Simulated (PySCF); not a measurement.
Species: C8H12FN2 (charge +1).
SMILES with atom numbers: `[CH2:1]=[CH:2][CH2:3][n:4]1[cH:5][n+:6]([CH3:7])[c:8]([F:9])[c:10]1[CH3:11]` (hydrogens: H12, H13 on C1; H14 on C2; H15, H16 on C3; H17 on C5; H18, H19, H20 on C7; H21, H22, H23 on C11)

Jobs on this species (23 atoms, 82 electrons) with PySCF (density fitting). Hardware of each: an Arm Neoverse V2 with one thread, no GPU, on a shared host. Times come from a shared host and carry two figures at best.

```tsv
level and settings	work	basis functions	SCF cycles	wall time
PBE0/pcSseg-1, IEF-PCM methanol	shieldings, ring-centre shieldings	247	?	?
PBE0-D3(BJ)/def2-SVP, grid level 1	geometry optimisation from a GFN2-xTB start	214	41	2.4 min
PBE0/pcSseg-1, IEF-PCM chloroform	shieldings, ring-centre shieldings, charges and field gradients	247	14	50 s
```

**Question.** Fill in the missing figures.

**Answer.** 
- PBE0/pcSseg-1, IEF-PCM methanol; shieldings, ring-centre shieldings: 49 s, 14 SCF cycles

**Question.** What do all jobs in the table cost together?

**Answer.** About 4.0 min; the longest takes about 59 % of that, and about 2.9 times as long as the shortest.
